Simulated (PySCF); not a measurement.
# Computed properties of GeH2FCl, SMILES [F][GeH2][Cl]

GeH₂FCl, SMILES [F][GeH2][Cl]. The structure is a stationary point at B3LYP-D3(BJ)/def2-TZVP. With no rotatable bond, the molecule has only one conformer. All values are computed for the isolated molecule unless a solvent is named; none is compared with measurement here.

**Structure.** The optimised structure has Cs symmetry. All 9 harmonic modes at B3LYP-D3(BJ)/def2-TZVP (PySCF) are real, so it is a minimum. With heavy atoms numbered as in [GeH2:1]([F:2])[Cl:3], the shortest bond between them is Ge1–F2 at 1.741 Å and the longest Ge1–Cl3 at 2.151 Å.

**Vibrations.** The strongest infrared lines (harmonic, unscaled, degenerate partners summed) lie at 695 cm⁻¹ (115 km/mol, F 75 %, Ge 22 %), 2197 cm⁻¹ (95 km/mol, H 98 %), 794 cm⁻¹ (80 km/mol, H 94 %). The softest mode is at 191 cm⁻¹ and the zero-point energy is 12.2 kcal/mol.

**Electronic structure.** r2SCAN/def2-TZVPD (PySCF) places the frontier levels at -8.20 and -1.15 eV, a gap of 7.05 eV, and gives a dipole moment of 2.30 D and a mean polarisability of 45.0 bohr³.

**Excitations.** TDA-M06-2X/def2-SVPD (PySCF) has S1 at 7.50 eV (165 nm, f = 0.030, weak); the most intense of the 10 singlets computed lies at 9.65 eV (f = 0.37). T1 (TDA) is at 7.03 eV, 0.47 eV under S1. No vertical singlet excitation falls in the visible range (under 3.1 eV).

**NMR.** GIAO shifts at KT2/pcSseg-2 (PySCF) (non-relativistic, atoms alike by connectivity averaged): ¹H at 6.7 ppm against TMS; ¹⁹F at -212.1 ppm against CFCl3.
